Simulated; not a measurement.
Computed with an electronic-structure code on PBE0-D4/def2-TZVP structures; ΔE is electronic, products minus reactants. CBS: MP2 limit from def2 TZ/QZ plus the TZ coupled-cluster correction, frozen cores. Functionals use def2-TZVPP. B3LYP here is the variant with VWN-RPA as its local correlation; programs differ in this. For Se outer-core shells are correlated without core-valence functions, which leaves a few kJ/mol of doubt a bond. Scalar relativity is left out up to krypton. Each species was taken in one conformer, which may not be the lowest.

Reaction (cleavage of the Si–B bond): `BB(C)[SiH2]F` + H₂Se → `F[SiH2][SeH]` + `BBC`

`BB(C)[SiH2]F`:

Cartesian coordinates in Å:
```
B 1.381 0.986 0.775
B 0.336 0.133 -0.118
C 0.276 -0.218 -1.642
Si -1.237 -0.556 0.960
F -1.265 -0.070 2.493
H 1.252 2.165 0.956
H 2.255 0.450 1.399
H 1.256 -0.322 -2.113
H -0.349 -1.072 -1.912
H -0.190 0.666 -2.105
H -2.517 -0.117 0.337
H -1.197 -2.046 0.969
```

H₂Se:

Z-matrix (Å, degrees):
```
Se
H 1 1.467
H 1 1.467 2 91.2
```

`F[SiH2][SeH]`:

Z-matrix (Å, degrees):
```
Si
Se 1 2.258
F 1 1.598 2 112.3
H 1 1.479 2 110.7 3 -119.2
H 1 1.479 2 106.0 3 117.8
H 2 1.469 1 92.7 3 77.5
```

`BBC`:

Cartesian coordinates in Å:
```
B 0.458 -0.851 1.295
B -0.485 -0.097 0.187
C -0.032 0.727 -1.062
H 0.826 -1.986 1.161
H 0.794 -0.314 2.316
H -1.679 -0.219 0.341
H 1.033 0.951 -1.134
H -0.310 0.133 -1.944
H -0.604 1.656 -1.158
```

Question: Is it downhill or uphill in electronic energy at CCSD(T)/CBS, and by how much? (Estimate.)

Answer: The calculation gave: Downhill: ΔE = -0.80 eV.

Question: What do these levels give: r2SCAN-D4, B3LYP, HF/def2-TZVPP, CCSD/def2-TZVPP, CCSD(T)/def2-TZVPP, MP2/CBS(def2)? (Estimate.)

Answer: The calculation gave: r2SCAN-D4 -0.72, B3LYP -0.76, HF/def2-TZVPP -0.92, CCSD/def2-TZVPP -0.76, CCSD(T)/def2-TZVPP -0.75, MP2/CBS(def2) -0.89 eV.

Largest T1 diagnostic among the species: 0.013.

From PBE to PBE0 (25 % exact exchange), in def2-TZVPP and without D4, ΔE moves by −0.06 eV. The D4 term adds +0.04 eV with B3LYP and +0.02 eV with PBE0; it sums over pairs of atoms, weighted by their polarisabilities, and B3LYP, whose exchange is more repulsive, gets the larger term.

Wall-clock times of runs on species here (3 to 12 atoms): PBE0-D4/def2-TZVPP single point (4 runs), 0.56 to 4.2 s each on 2 to 4 threads; r2SCAN-D4/def2-TZVPP single point (4 runs), 1.3 to 7.5 s each on 2 to 4 threads; PBE0-D4/def2-TZVP relaxation (4 runs), 3.7 to 37 s each on 2 to 4 threads; CCSD(T)/def2-TZVPP single point (4 runs), 1.4 s to 2.3 min each on 2 to 4 threads; PBE0-D4/def2-TZVP vibrational analysis (3 runs), 4.5 to 82 s each on 2 threads. They ran on AMD EPYC 7R13 or Arm Neoverse V1 (where recorded). Some hosts were shared with other jobs. The program was a development build.
